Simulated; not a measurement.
C4H10As (SMILES CC(C)(C)[AsH]), doublet, at a GFN2-xTB geometry; CAM-B3LYP/def2-SVP.

The input:
Input:
```yaml
crystal:
  periodic: [false, false, false]
  atoms:
    - {symbol: C, position_ang: [-0.65911619, 1.09436403, 1.46604525]}
    - {symbol: C, position_ang: [-0.60916152, -0.09829402, 0.51516380]}
    - {symbol: C, position_ang: [-0.38792113, -1.37923427, 1.31475682]}
    - {symbol: C, position_ang: [-1.92537686, -0.19577019, -0.25048770]}
    - {symbol: As, position_ang: [0.88882619, 0.14725814, -0.81441919]}
    - {symbol: H, position_ang: [-1.47490778, 0.98134445, 2.18134341]}
    - {symbol: H, position_ang: [-0.81725212, 2.02143534, 0.91361389]}
    - {symbol: H, position_ang: [0.27335126, 1.18144945, 2.02371469]}
    - {symbol: H, position_ang: [-0.34948175, -2.24514678, 0.65266427]}
    - {symbol: H, position_ang: [-1.19935885, -1.53196591, 2.02762614]}
    - {symbol: H, position_ang: [0.54863950, -1.32948309, 1.87014285]}
    - {symbol: H, position_ang: [-1.90795456, -1.04277883, -0.93747161]}
    - {symbol: H, position_ang: [-2.10028033, 0.71144447, -0.83018107]}
    - {symbol: H, position_ang: [-2.76390177, -0.32954047, 0.43357062]}
    - {symbol: H, position_ang: [1.94933619, 0.19732951, 0.26794118]}
basis:
  gaussian:
    orbitals: def2-SVP
hamiltonian:
  xc: cam_b3lyp
magnetization: {spin_polarized: true, initial_magnetization: 1}
```

What the program printed (banner, timings and long lists left out):

```
Functional definition: CAM-B3LYP
1415 factors; integrals over basis functions are off by at most 1.5e-3 eV
399 factors; integrals over basis functions are off by at most 6.0e-6 eV
mean field evaluation 1: about -65134.9350 eV, gradient 3.7e1 eV
mean field evaluation 2: about -65134.7106 eV, gradient 3.8e1 eV
mean field evaluation 4: about -65141.6541 eV, gradient 1.6e0 eV
mean field evaluation 8: about -65141.8233 eV, gradient 7.2e-2 eV
mean field evaluation 16: about -65141.8233 eV, gradient 3.4e-4 eV
mean field -65141.82332084 eV, -2393.9178523273 hartree, gradient 3.3e-5 eV, S^2 0.753516; 0 other end points of the search recorded, 0 dependent functions left out
reference -65141.82343642 eV, -2393.9178565748 hartree; 34, 33 occupied and 104, 105 virtual orbitals, 1415 factors
Total energy: -65141.82343642 eV, -2393.9178565748 hartree
```
